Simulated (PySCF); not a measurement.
C4H9FGe.
Z-matrix (Å and degrees, PBE0-D3(BJ)/def2-SVP geometry), rows numbered from 1:
```
C 
C   1  1.3352
C   2  1.4928  1  125.55
Ge  3  1.9889  2  109.85  1  -110.33
C   3  1.5174  2  111.38  1   127.26
F   5  1.3758  3  110.82  2   169.14
H   1  1.0949  2  121.49  3    -1.06
H   1  1.0927  2  121.35  3   178.38
H   2  1.0992  1  118.59  3  -178.89
H   3  1.1029  2  109.77  1     5.88
H   4  1.5371  3  111.51  2   166.34
H   4  1.5399  3  107.88  2    45.90
H   4  1.5424  3  108.61  2   -72.59
H   5  1.1050  3  110.39  2    49.23
H   5  1.1040  3  110.98  2   -70.66
```

The closed-shell ground state was solved at several levels (PySCF, density fitting, gas phase). The calculation is non-relativistic and has no spin–orbit coupling, an omission that weighs most on germanium.

```
              level  basis functions  total energy (Eh)  HOMO (eV)  LUMO (eV)  gap (eV)  dipole (D)
CAM-B3LYP/def2-SVPD              213         -2334.2123      -8.66       0.72      9.38        1.68
       HF/def2-SVPD              213         -2331.0347      -9.72       2.30     12.02        1.84
     PBE0/def2-SVPD              213         -2333.6610      -7.36      -0.32      7.04        1.62
   PBE0/aug-cc-pVDZ              232         -2334.0934      -7.32      -0.40      6.92        1.57
    B3LYP/def2-SVPD              213         -2334.2626      -7.16      -0.56      6.60        1.64
  wB97X-D/def2-SVPD              213         -2334.1953      -9.17       1.44     10.61        1.63
BHandHLYP/def2-SVPD              213         -2334.0474      -8.31       0.66      8.97        1.74
      PBE0/def2-SVP              147         -2333.6429      -7.27      -0.05      7.22        1.57
      PBE/def2-SVPD              213         -2333.5790      -6.29      -1.29      5.00        1.52
      LDA/def2-SVPD              213         -2328.9450      -6.46      -1.53      4.93        1.54
        PBE0/6-31G*              120         -2333.7968      -7.06       0.20      7.26        1.58
  LC-wPBE/def2-SVPD              213         -2333.7886      -9.98       1.83     11.81        1.67
```

Estimate the row for PBE0/def2-TZVP, a basis of 257 functions; the other rows only guide the guess.

Total energy -2334.1939 Eh, HOMO -7.31 eV, LUMO -0.25 eV, gap 7.06 eV, dipole 1.55 D.

Over all these levels, which gives the widest orbital gap and which the narrowest?

HF/def2-SVPD (Hartree–Fock, all exact exchange) has the widest, 12.02 eV, and LDA/def2-SVPD (LDA) the narrowest, 4.93 eV. The two share the basis. From the narrowest to the widest the HOMO moves by -3.26 eV and the LUMO by +3.83 eV.

How much does the basis alone move the frontier levels among the 5 PBE0 rows (the withheld one included)?

The HOMO by 0.30 eV and the LUMO by 0.60 eV. By rising basis size (HOMO, LUMO in eV): 6-31G* -7.06, 0.20; def2-SVP -7.27, -0.05; def2-SVPD -7.36, -0.32; aug-cc-pVDZ -7.32, -0.40; def2-TZVP -7.31, -0.25.

In the def2-SVPD basis, how does the gap go with the fixed share of exact exchange?

LDA (0 %) 4.93 eV; PBE (0 %) 5.00 eV; B3LYP (20 %) 6.60 eV; PBE0 (25 %) 7.04 eV; BHandHLYP (50 %) 8.97 eV; HF (100 %) 12.02 eV. Each rise in the share widens the gap here.

How far do the dipole and the HOMO energy spread over the levels?

The dipole runs from 1.52 to 1.84 D (mean 1.63 D) and the HOMO from -9.98 to -6.29 eV.

One conformer stands for the species.

wB97X-D is run here without its empirical dispersion term; that term would change no orbital, density or response property at a fixed geometry.

Timing: 13 timed runs behind this (inputs of 15 atoms) took 13 s to 2.1 min of wall time each (median 63 s), on one thread of Intel Xeon Platinum 8488C (where recorded). Among them: TDDFT PBE0/6-31G*, 13 s; TDDFT HF/def2-SVPD, 25 s; TDDFT CAM-B3LYP/def2-SVPD, 62 s; TDDFT B3LYP/def2-SVPD, 68 s; TDDFT LDA/def2-SVPD, 77 s; TDDFT PBE/def2-SVPD, 2.1 min. This isn't a like-for-like benchmark. Some hosts were shared with other jobs, which can slow a run.
